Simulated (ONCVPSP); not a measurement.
**Transferability test, ONCV potential for Bk (Z = 97)**

```
Element                 : Bk
Generator               : ONCVPSP 4.0.1
Type                    : optimised norm-conserving Vanderbilt (ONCV)
Functional              : PBE
Relativity              : fully relativistic
Frozen core             : [Xe] 4f14 5d10
Valence charge          : 19
Reference configuration : 5f9 6s2 6p6 7s2
Partial waves           : 6s+7s: rc 2.50 bohr, ncon 3, nbas 7, qcut 6.1 1/bohr, 2 projectors; 6p: rc 2.55 bohr, ncon 5, nbas 8, qcut 5 1/bohr, 3 projectors, debl 1.8 Ha; d scattering state at 0.31 Ha: rc 2.15 bohr, ncon 3, nbas 6, qcut 4.6 1/bohr, 1 projector; 5f: rc 1.40 bohr, ncon 5, nbas 9, qcut 14.4 1/bohr, 2 projectors, debl 1.8 Ha
Local potential         : polynomial inside 0.90 bohr (lpopt 3, dvloc0 0 Ha)
Core correction         : Teter function, fcfact 3.5, rcfact 1.2
```

Open shells are filled in proportion to 2j + 1.

In the d channel the program set the typed energies aside and used 0.050 Ha (j = l + 1/2; the other j can differ).

Energies are relative to the spin-unpolarised reference configuration 5f9 6s2 6p6 7s2; without spin polarisation the order of configurations can differ from experiment. Not all tests gave a result: 1 of 4 tests not solved or not reliable.

```json
{"valence configuration": "5f9 6s2 6p6 7s1", "charge": "+1", "ΔE all-electron (eV)": "6.548", "error AE − PS (meV)": "+1.2"}
{"valence configuration": "5f9 6s2 6p6 7s0", "charge": "+2", "ΔE all-electron (eV)": "18.739", "error AE − PS (meV)": "+3.1"}
{"valence configuration": "5f9 6s2 6p6 7s1.5", "charge": "+0.5", "ΔE all-electron (eV)": "2.611", "error AE − PS (meV)": "+0.8"}
```

Levels in the configuration 5f9 6s2 6p6 7s1:

```
   level  all-electron (eV)  pseudo (eV)
5f j=7/2             -9.316       -9.321
5f j=5/2            -10.775      -10.779
6s j=1/2            -60.700      -60.692
6p j=3/2            -27.496      -27.491
6p j=1/2            -39.623      -39.617
7s j=1/2             -9.259       -9.258
```

Note: ghosts flagged at negative energy: s at -279.3 eV, d5/2 at -55.0 eV, d3/2 at -42.9 eV, p3/2 at -18.0 eV; GHOST(+) flagged for p1/2 at 41.7 eV. A true bound ghost makes a file unfit for plane-wave use.

Cost: the ONCVPSP run behind this took 8 s (wall time) on one thread (processor not recorded).
